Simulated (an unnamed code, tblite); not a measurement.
Cost and result up the ladder for SiH(NMeEt)3 (C9H25N3Si) (38 atoms). Charge 0, multiplicity 1. Geometry: PBE-D4/def2-SVP.

Cartesian coordinates in Å:
```
Si 0.0862 -0.1075 -0.2175
H 0.6045 -0.7732 -1.4702
N -1.6476 0.0567 -0.3663
C -2.5712 -0.1579 0.7281
C -2.2250 0.5074 -1.6255
C -3.0384 -0.5610 -2.3677
H -3.1169 0.7761 1.0133
H -3.3442 -0.9285 0.4979
H -2.0154 -0.5104 1.6195
H -2.8651 1.4091 -1.4497
H -1.3972 0.8571 -2.2828
H -3.4488 -0.1589 -3.3168
H -2.4026 -1.4388 -2.6076
H -3.8968 -0.9195 -1.7622
N 0.8413 1.4609 -0.0569
C 0.1302 2.6674 0.3102
C 2.2779 1.5901 -0.2618
C 2.6718 2.3460 -1.5374
H 0.4979 3.0980 1.2748
H 0.2133 3.4727 -0.4577
H -0.9479 2.4415 0.4304
H 2.7445 2.0873 0.6261
H 2.7181 0.5680 -0.2923
H 3.7750 2.4072 -1.6379
H 2.2686 1.8332 -2.4353
H 2.2819 3.3851 -1.5370
N 0.4933 -1.1138 1.1523
C 0.9680 -0.5998 2.4201
C 0.2954 -2.5547 1.0688
C 1.5930 -3.3725 1.0428
H 0.2623 -0.8238 3.2585
H 1.9618 -1.0141 2.7124
H 1.0789 0.5008 2.3561
H -0.3467 -2.8993 1.9186
H -0.2920 -2.7725 0.1485
H 1.3764 -4.4586 0.9763
H 2.2162 -3.0880 0.1695
H 2.1993 -3.2119 1.9585
```

The unnamed code on 4 threads of Arm Neoverse N1 on a shared host; xTB runs through tblite. Times are rough, summed over both states, and most runs start from the orbitals of an earlier one. PBE0-D4/def2-SVP serves as the yardstick here, not as an exact answer. The other state is a doublet.

The xTB rows come from tblite.

Raw xTB energies of ions are shifted by several eV.

```tsv
level	functions	vertical IE (eV)	difference from PBE0-D4/def2-SVP (eV)
PBE-D4/def2-SVP	311	6.78	-0.51
PBE0-D4/def2-SVP	311	7.28	0.00
GFN2-xTB	82	11.53	4.24
GFN1-xTB	107	12.22	4.94
```

Problem. Estimate how long each takes.

Solution. PBE-D4/def2-SVP 36 s; PBE0-D4/def2-SVP 2.1 min. On shared hardware such times vary by a factor of up to 3.

Wall time of the runs with 38 atoms in the input: PBE-D4/def2-SVP single point in the unnamed code (2 runs), 13 to 24 s each on 4 threads; PBE0-D4/def2-SVP single point in the unnamed code (2 runs), 26 s to 1.7 min each on 4 threads. They ran on Arm Neoverse N1. The times give a sense of scale, and aren't a controlled comparison. The machines were shared with other jobs. The unnamed code was a development build.
